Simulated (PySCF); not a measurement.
# Continuum solvent and chemical shifts

Atoms are numbered as in `[BH2:1][c:2]1[cH:3][cH:4][cH:5][cH:6][c:7]1[CH3:8]` (H(Xn): hydrogen on atom n).

GIAO PBE0/pcSseg-1 in PySCF 2.14.0 with density-fitted response routines on one PBE0-D3(BJ)/def2-SVP conformer, non-relativistic, equivalent nuclei averaged. Solvents enter as an IEF-PCM continuum (chloroform with ε = 4.7, methanol with ε = 32.6) around the gas-phase geometry. Shifts are referred to BF3·OEt2, TMS computed in the same medium.

In chloroform, δ in ppm: B1 73.3, C7 157.7, C3 154.4, C2 146.6, C5 144.7, C6 136.0, C4 131.9, C8 25.5, H(C3) 8.13, H(C5) 7.80, H(C4) 7.58, H(C6) 7.55, H(B1) 7.32, H(C8) 2.83. Dipole moment 1.90 D.

Task: How does each δ change in the more polar medium?

Result: 
```
atoms                                      environment  Δδ, methanol
   B1                           boron bonded to C, 2 H           0.0
   C7                      substituted aromatic carbon          +0.6
   C3                                      aromatic CH          +0.3
   C2                      substituted aromatic carbon          +0.1
   C5                                      aromatic CH          +0.8
   C6                                      aromatic CH          +0.5
   C4                                      aromatic CH          +0.4
   C8                methyl carbon on an aromatic ring          +0.1
H(C3)                       hydrogen on an aromatic CH         +0.03
H(C5)                       hydrogen on an aromatic CH         +0.09
H(C4)                       hydrogen on an aromatic CH         +0.07
H(C6)                       hydrogen on an aromatic CH         +0.09
H(B1)                  hydrogen on a boron bonded to C         -0.02
H(C8)  hydrogen on a methyl carbon on an aromatic ring         +0.02
```

Changes are relative to chloroform. The dipole moment becomes 2.04 D in methanol.

Task: Which nuclei move most (in ppm), and what does the model miss?

Result: C5 (aromatic CH, +0.8 ppm) in methanol. A continuum only polarises the solute; specific hydrogen bonds, the anisotropy of aromatic solvents and changes of geometry or conformer are outside it.

Of two timed runs behind this (PBE0/pcSseg-1 NMR shielding; inputs of 17 atoms), the shorter took 24 s of wall time and the longer 25 s, on one thread (processor not recorded).
